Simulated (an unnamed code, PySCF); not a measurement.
Species: CH$_{2}$N (charge 0, doublet). SMILES: [CH2][N]
Geometry: optimised at B3LYP-D3(BJ)/def2-TZVP (unnamed code).

Property: vertical ionisation energy (to the singlet state of charge +1; each state is the SCF solution reached for its spin; the UHF <S^2> is 0.93 for the doublet (pure: 0.75); for the singlet the Hartree-Fock reference is unstable and T1 is 0.039), in eV. Valence correlation only, unless marked. Open shells are spin-unrestricted. No spin-orbit coupling. No relativistic terms. CBS(X,Y): correlation extrapolated as X^-3; Hartree-Fock from the larger set.

```csv
level,program,vertical ionisation energy (eV)
r2SCAN/def2-TZVPD,unnamed code,10.77
PBE0/def2-TZVPD,unnamed code,10.74
BHLYP/def2-TZVPD,unnamed code,10.75
M06-2X/def2-TZVPD,PySCF,…
wB97M-V/def2-TZVPD,unnamed code,10.48
wB97X-V/def2-TZVPD,unnamed code,…
SCS-MP2/def2-SVPD,unnamed code,10.33
SCS-MP2/def2-TZVPPD,unnamed code,10.35
CCSD/aug-cc-pVDZ,unnamed code,…
CCSD/def2-TZVPPD,unnamed code,10.54
"CCSD(T)/CBS(def2-TZVPPD,def2-QZVPPD)",unnamed code,10.58
```

Fill in the missing entries.


- M06-2X/def2-TZVPD, vertical ionisation energy (eV): 10.65
- wB97X-V/def2-TZVPD, vertical ionisation energy (eV): 10.61
- CCSD/aug-cc-pVDZ, vertical ionisation energy (eV): 10.45
